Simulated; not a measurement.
Species: Fm88+. Configuration: [Ne] 3s2.

Method: Dirac Kohn-Sham, exchange-only PBE, spin-unpolarised, spherical densities, finite nucleus; Fermi nuclear charge, rms radius 5.89 fm (estimated from 0.836 A^(1/3) + 0.57 fm); computed with a radial shooting solver on a logarithmic mesh with Libxc functionals.

Energy parts (hartree):
part                   energy
total             -23272.6874
kinetic            32297.2599
electron-nucleus  -56789.6570
Hartree             1447.2741
exchange            -227.5643

Orbitals (lengths in bohr, moments of r in powers of bohr; <r^-3> diverges for s and p1/2; r(max) is where P^2 peaks):
| orbital | occ. | eigenvalue (hartree) | <1/r> | <r^2> | <r^-3> | r(max) |
|---|---|---|---|---|---|---|
| 1s1/2 | 2 | -5571.773 | 143.5 | 0.0002048 | - | 0.006919 |
| 2s1/2 | 2 | -1337.574 | 37.51 | 0.002905 | - | 0.04228 |
| 2p1/2 | 2 | -1311.214 | 37.51 | 0.001948 | - | 0.02928 |
| 2p3/2 | 4 | -1090.388 | 25.48 | 0.003039 | 49680 | 0.03914 |
| 3s1/2 | 2 | -544.1482 | 14.61 | 0.01678 | - | 0.1154 |
| 3p1/2 | 0 | -534.7943 | 14.55 | 0.01463 | - | 0.1054 |
| 3p3/2 | 0 | -473.3086 | 11.18 | 0.01904 | 15450 | 0.1225 |
| 4s1/2 | 0 | -290.2938 | 7.549 | 0.05811 | - | 0.2301 |

The highest occupied level is 3s1/2 at -14807.0 eV. For comparison, the ionisation energy in NIST's Atomic Spectra Database is 14800 eV (theoretical). In exact Kohn-Sham theory the highest level is minus the ionisation energy, but local and semilocal functionals leave it too shallow, through self-interaction and a potential that decays too fast; potentials with the right tail come closer. The density falls to 0.001 e/bohr^3 at r = 0.37 bohr.

Timing: the run behind this took 0.05 s (wall time) on one thread (processor not recorded).
